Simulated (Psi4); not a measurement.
I3Pb, charge -1, singlet, geometry from GFN2-xTB (such geometries of metal compounds can be far from the true shape) (core potentials on I, Pb) (a gas-phase anion, which may not be bound at this level).

Psi4 was given this input:
```
memory 2 GB

molecule mol {
-1 1
  Pb   -0.008011   -0.009412    0.810548
  I     0.428983   -2.525290   -0.443200
  I     1.982873    1.637600   -0.379501
  I    -2.399462    0.902252   -0.431354
}

set basis def2-sv(p)
set reference rks

energy('tpss')
print_variables()
```

Task: What does this run give for the nuclear repulsion energy, number of basis functions, total energy?

Result: 
* **nuclear repulsion energy**: 530.2071 Eh
* **number of basis functions**: 104
* **total energy**: -1085.853645 Ha

A gas-phase anion may not be bound at this level; its values then depend on the basis.
